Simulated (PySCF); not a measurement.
# The electron affinity along the 6p block

Calculated with PySCF 2.14 from differences of total energies of unrestricted determinants, without spin-orbit coupling. Values in eV. The last column holds reference values (measured affinities from photodetachment; the arrow runs from anion to atom). Unmarked ones compare directly (S terms, centres of terms, or small fine structure); those marked * lie between the lowest fine-structure levels and include a spin-orbit shift.

```csv
element,configurations,SCS-MP2 (valence),CCSD (valence),CCSD(T) (valence),PBE0,MP2 (valence and next inner shell),SCS-MP2 (valence and next inner shell),reference
"Tl (def2-QZVPPD with the def2 core potential (60 electrons), ECP)",[Xe] 4f14 5d10 6s2 6p2 → [Xe] 4f14 5d10 6s2 6p1,0.113,0.228,0.254,0.342,0.250,0.132,0.320 *
"Pb (def2-QZVPPD with the def2 core potential (60 electrons), ECP)",[Xe] 4f14 5d10 6s2 6p3 → [Xe] 4f14 5d10 6s2 6p2,1.060,1.202,1.236,1.254,1.288,1.112,0.357 *
"Bi (def2-QZVPPD with the def2 core potential (60 electrons), ECP)",[Xe] 4f14 5d10 6s2 6p4 → [Xe] 4f14 5d10 6s2 6p3,0.529,0.569,0.620,0.733,0.531,0.560,0.942 *
"Po (def2-QZVPPD with the def2 core potential (60 electrons), ECP)",[Xe] 4f14 5d10 6s2 6p5 → [Xe] 4f14 5d10 6s2 6p4,1.754,1.760,1.827,1.897,1.847,1.817,n/a
"At (def2-QZVPPD with the def2 core potential (60 electrons), ECP)",[Rn] → [Xe] 4f14 5d10 6s2 6p5,2.977,2.955,3.026,3.046,3.159,3.064,2.416 *
```

The highest occupied level of the anion is positive for Tl⁻ at PBE0; Pb⁻ at PBE0; Bi⁻ at PBE0, so there the basis helps to hold the electron.

For Tl, Pb, Bi, Po a determinant mixes LS terms or the coupling is close to jj, so these rows are model values.

"Valence" correlates the outer s and p shells and, in groups 3 to 12 and the f block, the outer d or f shell, open or full, or the next shell where the ion has no valence electron left; the wider scheme adds the next inner shell.
